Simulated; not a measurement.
Total energies of CH$_{6}$AlNSi (`[AlH2][CH]1N[SiH2]1`).

Z-matrix (Å, degrees):
```
C
N 1 1.511
Si 1 1.862 2 60.4
Al 1 1.923 2 120.9 3 -102.5
H 1 1.095 2 115.8 3 98.1
H 2 1.012 1 113.5 3 -114.8
H 3 1.479 1 117.3 2 108.3
H 3 1.478 1 124.1 2 -97.8
H 4 1.590 1 117.8 2 -178.6
H 4 1.586 1 120.1 2 8.4
```

The species carries charge 0 and has multiplicity 1. The structure was optimised at the PBE0-D4/def2-TZVP level. Basis def2-TZVPP.

RPA on PBE orbitals: Hartree–Fock energy of these orbitals -626.60423 Eh, correlation -1.01577 Eh (frozen core).

```csv
functional,energy without D4 (Eh),D4 term (kJ/mol)
PBE,-627.97394,-20.7
revPBE,-628.24516,-60.2
BLYP,-628.34483,-45.4
r2SCAN,-628.27714,-4.9
PBE0,-628.03436,-17.5
B3LYP,-628.43608,-33.7
r2SCANh,-628.26836,-5.2
BHLYP,-628.32730,-27.2
ωB97X-V,-628.27262,–
B2PLYP,-628.06612,–
```

Q: Give the same for LDA (SPW92), B97M-V, r2SCAN0, HSE06 (plane-wave form), CAM-B3LYP, LC-ωPBE, ωB97M-V, PBE-QIDH. (Best estimate.)

A: The calculation gave: 
```csv
functional,energy without D4 (Eh),D4 term (kJ/mol)
LDA (SPW92),-625.32938,–
B97M-V,-628.25514,–
r2SCAN0,-628.25617,-5.8
HSE06 (plane-wave form),-628.01627,-16.4
CAM-B3LYP,-628.34760,-17.9
LC-ωPBE,-628.15014,–
ωB97M-V,-628.30188,–
PBE-QIDH,-627.84614,–
```

B3LYP takes the VWN-RPA correlation (the form of Gaussian; ORCA's B3LYP/G). HSE06 is the plane-wave form, built on full-range PBE exchange. The double hybrids freeze the cores in their second-order part.

LC-ωPBE has ω = 0.4 bohr⁻¹.

Wall times of runs on this molecule (10 atoms): LC-wPBE/def2-TZVPP single point, 3.3 s; PBE0-D4/def2-TZVPP single point, 3.9 s; wB97X-V/def2-TZVPP single point, 10 s; wB97M-V/def2-TZVPP single point, 15 s; PBE0-D4/def2-TZVP relaxation, 48 s; PBE0-D4/def2-TZVP vibrational analysis, 2.9 min. They ran on 2 threads of Arm Neoverse V2. The hosts were shared, and the program was a development build.
